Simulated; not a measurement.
A set of 12 reactions (redistribution), with CCSD(T)/CBS values in kJ/mol:

| reaction | ΔE |
| --- | --- |
| `[BH2][SnH2][SiH2][SiH3]` + `O[CH2][GaH2]` → `[BH2][SnH2][OH]` + `[SiH3][SiH2][CH2][GaH2]` | -106.9 |
| `CBI` + `CCS[SiH3]` → `CBSCC` + `[SiH3]I` | -50.3 |
| `C[SiH]([AlH2])N[SiH3]` + `[CH3][SbH2]` → `C[SiH]([AlH2])[SbH2]` + `CN[SiH3]` | 65.9 |
| `BCBO` + `CB(C)S` → `OBS` + `BCB(C)C` | 17.6 |
| `[F][GeH]([F])[Cl]` + `O[SiH](O)N[SiH](O)Cl` → `[OH][GeH]([F])[F]` + `O[Si@@H](Cl)N[Si@@H](O)Cl` | 31.9 |
| `[OH][GeH]([F])[CH2]Cl` + `Cl[SiH2][SiH](Cl)Cl` → `[OH][GeH]([Cl])[CH2]Cl` + `F[SiH2][SiH](Cl)Cl` | -38.4 |
| `F[SiH](F)Br` + `[SiH3]C1O[SiH2]1` → `F[SiH](F)[SiH3]` + `BrC1O[SiH2]1` | 158.6 |
| `C=N[SiH2]O[SiH3]` + `[SiH3]CS` → `[SiH3]O[SiH2]S` + `C=NC[SiH3]` | -10.9 |
| `C[Si](N)(F)Cl` + `[BH2][GeH]([CH3])[NH2]` → `B[Si](C)(F)Cl` + `[CH3][GeH]([NH2])[NH2]` | 64.9 |
| `[F][GeH]([SH])[Cl]` + `F[SiH](F)O[SiH3]` → `[F][GeH]([Cl])[O][SiH3]` + `F[SiH](F)S` | 72.1 |
| `C[Si](O)([AlH2])S` + `OBN[SiH3]` → `OB[NH][AlH2]` + `C[Si](O)([SiH3])S` | -36.2 |
| `O[CH](Cl)[GeH3]` + `[SiH3]C1O[SiH2]O1` → `[GeH3][CH]1O[SiH2]O1` + `OC([SiH3])Cl` | -2.3 |

Isolated molecules relaxed with PBE0-D4/def2-TZVP; ΔE leaves out vibrations. CBS: MP2 limit from def2 TZ/QZ plus the TZ coupled-cluster correction, frozen cores. This one scheme is used for every species. Functionals use def2-TZVPP. def2 core potentials past Kr. For Br, Ga, Ge, I, Sb, Sn outer-core shells are correlated without core-valence functions, which leaves a few kJ/mol of doubt a bond. Scalar relativity is left out up to krypton. Each species was taken in one conformer, which may not be the lowest. Close contacts that the SMILES don't draw, and that count in the energies: H···Al 2.00 Å in `C[SiH]([AlH2])N[SiH3]`; S···Al 2.50 Å in `C[Si](O)([AlH2])S`.

(1) Give the mean, mean absolute and largest difference (level minus CCSD(T)/CBS, kJ/mol) for: PBE-D4, r2SCAN-D4, ωB97M-V, B2PLYP, PBE, r2SCAN, PBE0, MP2/def2-TZVPP, SCS-MP2/def2-TZVPP, CCSD/def2-TZVPP, CCSD(T)/def2-TZVPP, MP2/def2-QZVPP, HF/CBS(def2), MP2/CBS(def2). (Estimate.)

The largest T1 diagnostic in the set is 0.014, for `[SiH3]C1O[SiH2]1` (customary mark 0.02).

CCSD(T)/CBS is a level of theory with its own doubt, and the functionals carry their triple-zeta basis error, so these figures describe this set and don't rank the functionals.

## Answers

(1) The calculation gave: 
| level | mean | mean absolute | largest |
| --- | --- | --- | --- |
| PBE-D4 | -3.2 | 8.1 | -24.5 |
| r2SCAN-D4 | -1.0 | 3.3 | -6.7 |
| ωB97M-V | 1.1 | 1.9 | 4.7 |
| B2PLYP | -0.4 | 1.6 | -5.8 |
| PBE | -3.3 | 8.4 | -26.1 |
| r2SCAN | -1.0 | 3.3 | -7.1 |
| PBE0 | -1.4 | 5.8 | 15.8 |
| MP2/def2-TZVPP | 0.1 | 1.8 | 5.2 |
| SCS-MP2/def2-TZVPP | 0.1 | 2.0 | 7.0 |
| CCSD/def2-TZVPP | 0.4 | 1.8 | 6.1 |
| CCSD(T)/def2-TZVPP | -0.1 | 1.8 | -4.8 |
| MP2/def2-QZVPP | 0.2 | 1.9 | 8.2 |
| HF/CBS(def2) | 2.1 | 5.4 | 13.9 |
| MP2/CBS(def2) | 0.2 | 2.0 | 10.0 |

Wall times of runs on species here (5 to 15 atoms): PBE-D4/def2-TZVPP single point (48 runs), 0.85 to 6 s each on 2 to 4 threads, plus one NVIDIA H100 GPU for 3 of the runs; r2SCAN-D4/def2-TZVPP single point (48 runs), 1.4 to 9 s each on 2 to 4 threads, plus one NVIDIA H100 GPU for 3 of the runs; wB97M-V/def2-TZVPP single point (48 runs), 2.9 to 26 s each on 2 to 4 threads, plus one NVIDIA H100 GPU for 3 of the runs; MP2/def2-QZVPP single point (47 runs), 4.2 to 49 s each on 2 to 4 threads, plus one NVIDIA H100 GPU for 3 of the runs; PBE0-D4/def2-TZVP relaxation (48 runs), 6 s to 3.2 min each on 2 to 4 threads, plus one NVIDIA H100 GPU for 3 of the runs; PBE0-D4/def2-TZVP vibrational analysis (35 runs), 20 s to 6.6 min each on 2 to 4 threads. They ran on various AMD EPYC, Arm Neoverse and Intel Xeon processors (where recorded). Some hosts and some GPUs were shared with other jobs. The program was a development build.
